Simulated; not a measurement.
A set of 12 reactions (isomerisation), with CCSD(T)/CBS values in kJ/mol:

| reaction | ΔE |
| --- | --- |
| `C#CCCCCC` → `CC#CCCCC` | -18.6 |
| `CC(C)=N[SiH3]` → `C[Si]N(C)C` | 38.4 |
| `B[SiH2]CS[SiH3]` → `BS[SiH2][SiH2]C` | -183.0 |
| `C#CCCCCC` → `CCC1=CCCC1` | -129.5 |
| `FC1([SiH3])N=CO1` → `CO[SiH](F)C#N` | -473.5 |
| `B[SiH2]CS[SiH3]` → `BC([SiH3])S[SiH3]` | -46.4 |
| `C=CC(N)=O` → `CC1(O)C=N1` | 180.9 |
| `C/C=C/CC` → `CC1(C)CC1` | 21.9 |
| `C=CC(N)=O` → `NC1CC1=O` | 188.1 |
| `C#CCCCCC` → `CCC1C=CCC1` | -122.6 |
| `N[SiH](F)[SiH2][SiH3]` → `F[SiH2]N([SiH3])[SiH3]` | -107.4 |
| `C[SiH]1CN1` → `C=C[SiH2]N` | -79.3 |

Computed with an electronic-structure code on PBE0-D4/def2-TZVP structures; ΔE is electronic, products minus reactants. CCSD(T)/CBS adds triple-zeta CCSD(T) − MP2 to the extrapolated MP2 energy (def2 sets, frozen cores). DFT in def2-TZVPP. B3LYP here is the variant with VWN-RPA as its local correlation; programs differ in this. Each species was taken in one conformer, which may not be the lowest.

(1) Give the mean, mean absolute and largest difference (level minus CCSD(T)/CBS, kJ/mol) for: r2SCAN-D4, ωB97X-V, B2PLYP, PBE, r2SCAN, B3LYP, HF/def2-TZVPP, MP2/def2-TZVPP, SCS-MP2/def2-TZVPP, CCSD/def2-TZVPP, MP2/def2-QZVPP, SCS-MP2/def2-QZVPP, MP2/CBS(def2), CCSD/CBS(def2). (Best estimate.)

The largest T1 diagnostic in the set is 0.015, for `C=CC(N)=O` (customary mark 0.02).

CCSD(T)/CBS is a level of theory with its own doubt, and the functionals carry their triple-zeta basis error, so these figures describe this set and don't rank the functionals.

Results:

(1) The calculation gave: 
```tsv
level	mean	mean absolute	largest
r2SCAN-D4	3.4	11.6	34.7
ωB97X-V	1.2	10.8	36.7
B2PLYP	2.8	5.0	14.5
PBE	7.0	17.8	68.5
r2SCAN	3.6	11.5	34.6
B3LYP	6.6	9.0	22.6
HF/def2-TZVPP	4.1	21.3	-39.4
MP2/def2-TZVPP	-4.9	6.9	-16.3
SCS-MP2/def2-TZVPP	-2.7	6.6	-20.4
CCSD/def2-TZVPP	-0.9	2.2	-6.8
MP2/def2-QZVPP	-4.9	7.0	-17.9
SCS-MP2/def2-QZVPP	-2.7	7.1	-22.7
MP2/CBS(def2)	-4.6	6.9	-18.4
CCSD/CBS(def2)	-0.5	2.3	-10.5
```

Wall-clock times of runs on species here (10 to 19 atoms): PBE0-D4/def2-TZVPP single point (20 runs), 1.3 to 11 s each on 2 to 4 threads, plus one NVIDIA H100 GPU for 4 of the runs; CCSD(T)/def2-TZVPP single point (20 runs), 10 s to 17 min each on 2 to 4 threads, plus one NVIDIA H100 GPU for 4 of the runs. They ran on various AMD EPYC, Arm Neoverse and Intel Xeon processors (where recorded). Some hosts and some GPUs were shared with other jobs. The program was a development build.
